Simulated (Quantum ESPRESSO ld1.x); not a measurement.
Task: Md II, configuration [Rn] 5f13 7s1. All-electron calculation, Dirac Kohn-Sham, BP86, spin-unpolarised, spherical densities, point nucleus; open shells are shared between the two j in proportion to 2j + 1. Program: ld1.x of Quantum ESPRESSO 7.5.

Spin-orbit splittings of the eigenvalues, e(l+1/2) - e(l-1/2), with zeta = 2 splitting/(2l+1) and mean radii in bohr:

| shell | occ. | splitting (eV) | zeta (eV) | <r> j=l-1/2 | <r> j=l+1/2 |
|---|---|---|---|---|---|
| 2p | 6 | 6172 | 4115 | 0.03874 | 0.05031 |
| 3p | 6 | 1457 | 971.3 | 0.1188 | 0.1394 |
| 3d | 10 | ? | ? | 0.1196 | 0.1255 |
| 4p | 6 | 397.2 | 264.8 | 0.2711 | 0.3103 |
| 4d | 10 | 69.92 | 27.97 | 0.3037 | 0.3148 |
| 4f | 14 | 19.54 | 5.583 | 0.2971 | 0.3024 |
| 5p | 6 | 103.8 | 69.17 | 0.5724 | 0.6546 |
| 5d | 10 | 15.24 | 6.096 | 0.7142 | 0.7422 |
| 5f | 13 | 2.143 | 0.6122 | 1.066 | 1.112 |
| 6p | 6 | 15.57 | 10.38 | 1.374 | 1.669 |

Estimate the 3d splitting.

Result: 277.0 eV (zeta = 110.8 eV).

Time and hardware: the calculation behind this took 1.1 s of wall time on one thread (processor not recorded).
